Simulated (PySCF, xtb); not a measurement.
B(F)(Cl)2(NH3) (BCl2FH3N), SMILES ClB(Cl)F.N (of its parts, which are bonded in the computed structure), neutral, multiplicity 1.

Harmonic wavenumbers (cm⁻¹) from GFN2-xTB in xtb 6.7.1 at its own minimum, in rising order: 65, 187, 208, 272, 300, 333, 469, 555, 597, 761, 816, 1066, 1257, 1446, 1449, 3351, 3361, 3375.

Question: What does PBE-D3(BJ)/def2-SVP in PySCF give at its own minimum? (The exact figures need the calculation; the answer reports its results.)

Answer: 131, 206, 226, 296, 338, 367, 504, 672, 717, 829, 947, 1172, 1263, 1538, 1550, 3350, 3473, 3492. Paired by order, the mean absolute difference is 67 cm⁻¹ and the zero-point energies are 28.4 and 30.1 kcal/mol.
